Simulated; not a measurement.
Consider the ligand exchange at the Si–C bond: `CC[SiH2]F` + `O[SiH](F)F` → `F[SiH2]O[SiH](F)F` + ethane.

Program: an electronic-structure code. Geometries: PBE0-D4/def2-TZVP. ΔE: electronic, gas phase. CCSD(T)/CBS is the MP2 limit (def2-TZVPP, def2-QZVPP) plus CCSD(T) − MP2 in def2-TZVPP, frozen cores. This one scheme is used for every species. Functionals use def2-TZVPP. One conformer a species, not always the lowest.

`CC[SiH2]F`:

Cartesian coordinates in Å:
```
C -0.165 -1.070 -0.920
C -0.709 0.053 -0.039
Si 0.605 1.004 0.869
F 1.426 0.002 1.818
H 0.384 -1.806 -0.329
H -0.970 -1.597 -1.438
H 0.519 -0.685 -1.681
H -1.275 0.776 -0.639
H -1.417 -0.342 0.698
H 1.583 1.607 -0.075
H 0.019 2.058 1.736
```

`O[SiH](F)F`:

Cartesian coordinates in Å:
```
O -0.407 0.257 1.179
Si 0.298 -0.030 -0.245
F -0.270 0.929 -1.370
F -0.005 -1.501 -0.748
H -1.357 0.181 1.281
H 1.740 0.165 -0.097
```

`F[SiH2]O[SiH](F)F`:

```xyz
9

F    -1.934    0.442   -1.570
Si   -1.110   -0.727   -0.876
O    -0.215   -0.084    0.320
Si    1.049    0.690    0.938
F     2.070    1.052   -0.213
F     1.797   -0.276    1.937
H    -2.071   -1.673   -0.280
H    -0.234   -1.333   -1.898
H     0.647    1.908    1.643
```

`CC`:

```xyz
8

C    -0.177    0.414    0.611
C     0.177   -0.414   -0.611
H    -1.142    0.117    1.029
H     0.571    0.301    1.400
H    -0.239    1.478    0.368
H     1.142   -0.117   -1.029
H    -0.571   -0.301   -1.400
H     0.239   -1.478   -0.368
```

| species | PBE0 energy (Eh) |
| --- | --- |
| `CC[SiH2]F` | -469.59280 |
| `O[SiH](F)F` | -565.54090 |
| `F[SiH2]O[SiH](F)F` | -955.42740 |
| `CC` | -79.75207 |

(1) Work out ΔE.

Largest T1 diagnostic among the species: 0.012.

Answers

(1) ΔE = (-955.42740) + (-79.75207) − (-469.59280) − (-565.54090) = -0.04577 Eh = -28.7 kcal/mol. CCSD(T)/CBS gives -31.0 kcal/mol.

From BLYP to BHLYP (50 % exact exchange), in def2-TZVPP and without D4, ΔE moves by −2.8 kcal/mol. Leaving LDA and LC-ωPBE aside and taking each functional with its dispersion term where it has one, the values, not all of them listed here, spread over 6.7 kcal/mol, from BHLYP-D4 to revPBE-D4.

Wall-clock times of runs on species here (6 to 11 atoms): revPBE-D4/def2-TZVPP single point (4 runs), 0.6 to 2.1 s each on 2 to 4 threads; BHLYP-D4/def2-TZVPP single point (4 runs), 0.65 to 3.5 s each on 2 to 4 threads; CCSD(T)/def2-TZVPP single point (4 runs), 6 s to 3.8 min each on 2 to 4 threads, plus one NVIDIA H100 GPU for one of the runs; CCSD(T)/def2-QZVPP single point (2 runs), 43 s to 4.8 min each on 2 threads, plus one NVIDIA H100 GPU for one of the runs. They ran on AMD EPYC 7R13 or Arm Neoverse V1 (where recorded). Some hosts and some GPUs were shared with other jobs. The program was a development build.
